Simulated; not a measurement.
## Nudged elastic band run: GeB$_{9}$H$_{4}$N$_{9}$

input.yaml

```yaml
crystal:
  lattice:
    - [7.53, 0.0, 0.0]
    - [-3.765, 6.521171, 0.0]
    - [0.0, 0.0, 12.0]
  atoms:
    - { symbol: B, position: [-0.00512871, -0.00353292, 0.05960781] }
    - { symbol: "N", position: [0.21710404, 0.10759047, 0.05952569] }
    - { symbol: B, position: [-0.00511858, 0.3298069, 0.05964534] }
    - { symbol: "N", position: [0.2171038, 0.44091785, 0.05961462] }
    - { symbol: B, position: [-0.0051237, 0.66313982, 0.05958635] }
    - { symbol: "N", position: [0.21710254, 0.77424586, 0.05941052] }
    - { symbol: B, position: [0.32815278, -0.00355593, 0.05943648] }
    - { symbol: "N", position: [0.55041462, 0.10757445, 0.05972721] }
    - { symbol: B, position: [0.32822106, 0.32982397, 0.05962378] }
    - { symbol: "N", position: [0.55044147, 0.44092448, 0.05960204] }
    - { symbol: B, position: [0.32821554, 0.66313162, 0.05960309] }
    - { symbol: "N", position: [0.55043973, 0.77425349, 0.05962231] }
    - { symbol: B, position: [0.6615692, -0.00354639, 0.05973744] }
    - { symbol: "N", position: [0.88377258, 0.10758714, 0.05966534] }
    - { symbol: B, position: [0.66156619, 0.32985406, 0.05972665] }
    - { symbol: "N", position: [0.88376913, 0.44091819, 0.05967052] }
    - { symbol: B, position: [0.661563, 0.66314945, 0.05958808] }
    - { symbol: "N", position: [0.88377626, 0.77425552, 0.05962281] }
    - { symbol: Ge, position: [0.46495327, 0.05966944, 0.40547814] }
    - { symbol: H, position: [0.63036974, 0.01136113, 0.36643242] }
    - { symbol: H, position: [0.51474396, 0.27115624, 0.36160962] }
    - { symbol: H, position: [0.25554615, -0.10393804, 0.36025903] }
    - { symbol: H, position: [0.45853572, 0.0594394, 0.5333316] }
basis:
  ecutwfc: 420.0
kpoints:
  mp_grid: { grid: [2, 2, 1] }
hamiltonian:
  xc: pbe
  pseudopotentials: { kind: paw, paw: { folder: soft_1 } }
scf:
  occupations: { method: gaussian, width: 0.05 }
  lower_state_search: "off"
neb:
  images: 7
  f_tol: 0.05
  initial_path: idpp
  max_iterations: 31
  final_atoms:
    - { symbol: B, position: [0.01404724, 0.01936412, 0.07299018] }
    - { symbol: "N", position: [0.23204741, 0.12986211, 0.08188587] }
    - { symbol: B, position: [0.01105831, 0.35085063, 0.05861215] }
    - { symbol: "N", position: [0.23380364, 0.46174908, 0.06140522] }
    - { symbol: B, position: [0.01250918, 0.68352437, 0.06907789] }
    - { symbol: "N", position: [0.23218058, 0.79263031, 0.07758819] }
    - { symbol: B, position: [0.34464547, 0.01730558, 0.11665051] }
    - { symbol: "N", position: [0.56930129, 0.12973378, 0.07759882] }
    - { symbol: B, position: [0.34254265, 0.34786078, 0.07292452] }
    - { symbol: "N", position: [0.56720303, 0.46187568, 0.07649166] }
    - { symbol: B, position: [0.33432428, 0.67968247, 0.07497637] }
    - { symbol: "N", position: [0.56625656, 0.79561452, 0.10417032] }
    - { symbol: B, position: [0.68223579, 0.02758039, 0.07504484] }
    - { symbol: "N", position: [0.90016669, 0.12810779, 0.0614842] }
    - { symbol: B, position: [0.67839567, 0.34940846, 0.06905563] }
    - { symbol: "N", position: [0.90018675, 0.46173544, 0.0596217] }
    - { symbol: B, position: [0.68231609, 0.67958086, 0.08317627] }
    - { symbol: "N", position: [0.90003021, 0.79470068, 0.07655912] }
    - { symbol: Ge, position: [0.36020648, 0.00203375, 0.29773412] }
    - { symbol: H, position: [0.55663509, -0.19506806, 0.19110626] }
    - { symbol: H, position: [0.48717467, 0.20508231, 0.36377946] }
    - { symbol: H, position: [0.15735674, -0.1231048, 0.36421444] }
    - { symbol: H, position: [0.47822543, -0.11758159, 0.3262672] }
  order_check: true
```

Launched with:

```bash
$ dft run input.yaml --threads 1 --pin off --max-ram 3072MiB --backend cpu --events-out ev --progress --plain --runs-dir out
```

Output, in part (warnings, iteration lines):

```
NEB end point (image 0): max|allowed force component| = 1.041e-2 eV/Å (the criterion of neb.relax_end_points is 1.000e-2)
NEB iter   1: max|band force component| = 2.885e0 eV/Å  barrier→ = 4.4937 eV  barrier← = 2.0545 eV  Δτ_max = 0.2000 Å  (88 SCF iters)
NEB iter   2: max|band force component| = 2.345e0 eV/Å  barrier→ = 3.5838 eV  barrier← = 1.1445 eV  Δτ_max = 0.2000 Å  (57 SCF iters)
NEB iter   3: max|band force component| = 2.310e0 eV/Å  barrier→ = 2.9484 eV  barrier← = 0.5091 eV  Δτ_max = 0.1014 Å  (54 SCF iters)
NEB iter   4: max|band force component| = 1.545e0 eV/Å  barrier→ = 2.7189 eV  barrier← = 0.2797 eV  Δτ_max = 0.2000 Å  (50 SCF iters)
NEB iter   5: max|band force component| = 8.513e-1 eV/Å  barrier→ = 2.6535 eV  barrier← = 0.2143 eV  Δτ_max = 0.2000 Å  (48 SCF iters)
NEB iter   6: max|band force component| = 4.790e-1 eV/Å  barrier→ = 2.6355 eV  barrier← = 0.1963 eV  CI = image 7  Δτ_max = 0.1999 Å  (48 SCF iters)
NEB iter   7: max|band force component| = 1.005e0 eV/Å  barrier→ = 2.9292 eV  barrier← = 0.4899 eV  CI = image 7  Δτ_max = 0.0993 Å  (51 SCF iters)
NEB iter   8: max|band force component| = 6.336e-1 eV/Å  barrier→ = 2.9224 eV  barrier← = 0.4832 eV  CI = image 7  Δτ_max = 0.0998 Å  (46 SCF iters)
[... lines left out ...]
NEB iter  14: max|band force component| = 6.293e-2 eV/Å  barrier→ = 2.8779 eV  barrier← = 0.4387 eV  CI = image 7  Δτ_max = 0.0170 Å  (38 SCF iters)
NEB iter  15: max|band force component| = 4.729e-2 eV/Å  barrier→ = 2.8772 eV  barrier← = 0.4380 eV  CI = image 7  Δτ_max = 0.0221 Å  (36 SCF iters)
NEB iter  16: max|band force component| = 8.695e-2 eV/Å  barrier→ = 2.8770 eV  barrier← = 0.4378 eV  CI = image 7  Δτ_max = 0.0201 Å  (6 SCF iters)
```

The run converged. The band force fell under the threshold earlier too, but the program's further tests of the path sent the band on. Neighbouring images differ by up to 1.7 eV, so the band resolves the path poorly. By the program's own check the climbing image is of a kind that is not told: the force calls were inconclusive, a negative curvature could not be distinguished from the path's own, the only one lies far off the path, or fixed occupations may fill a level only in part (lowest curvatures found: -1.84 and 0.04 eV/Å²). Limits of this set-up: slab without dipole correction, no dispersion correction for a molecule that may bind weakly.

Final band (atoms are numbered from 1 in the order of the input):

```json
{"image": "0", "path coordinate (Å)": "0.00", "energy (eV)": "0.00", "Ge19–H20 (Å)": "1.54", "B7–Ge19 (Å)": "4.25", "N12–H20 (Å)": "4.00"}
{"image": "1", "path coordinate (Å)": "0.73", "energy (eV)": "0.00", "Ge19–H20 (Å)": "1.54", "B7–Ge19 (Å)": "4.27", "N12–H20 (Å)": "3.77"}
{"image": "2", "path coordinate (Å)": "1.46", "energy (eV)": "0.00", "Ge19–H20 (Å)": "1.53", "B7–Ge19 (Å)": "4.24", "N12–H20 (Å)": "3.55"}
{"image": "3", "path coordinate (Å)": "2.20", "energy (eV)": "0.01", "Ge19–H20 (Å)": "1.53", "B7–Ge19 (Å)": "4.05", "N12–H20 (Å)": "3.15"}
{"image": "4", "path coordinate (Å)": "2.93", "energy (eV)": "0.05", "Ge19–H20 (Å)": "1.53", "B7–Ge19 (Å)": "3.74", "N12–H20 (Å)": "2.75"}
{"image": "5", "path coordinate (Å)": "3.66", "energy (eV)": "0.22", "Ge19–H20 (Å)": "1.53", "B7–Ge19 (Å)": "3.41", "N12–H20 (Å)": "2.40"}
{"image": "6", "path coordinate (Å)": "4.39", "energy (eV)": "1.20", "Ge19–H20 (Å)": "1.68", "B7–Ge19 (Å)": "2.98", "N12–H20 (Å)": "1.88"}
{"image": "7", "path coordinate (Å)": "5.12", "energy (eV)": "2.88", "Ge19–H20 (Å)": "2.32", "B7–Ge19 (Å)": "2.64", "N12–H20 (Å)": "1.15"}
{"image": "8", "path coordinate (Å)": "6.26", "energy (eV)": "2.44", "Ge19–H20 (Å)": "2.87", "B7–Ge19 (Å)": "2.18", "N12–H20 (Å)": "1.05"}
```

The run took 19 min on 1 thread of Arm Neoverse V2, on a shared host, peak memory 1.2 GiB.
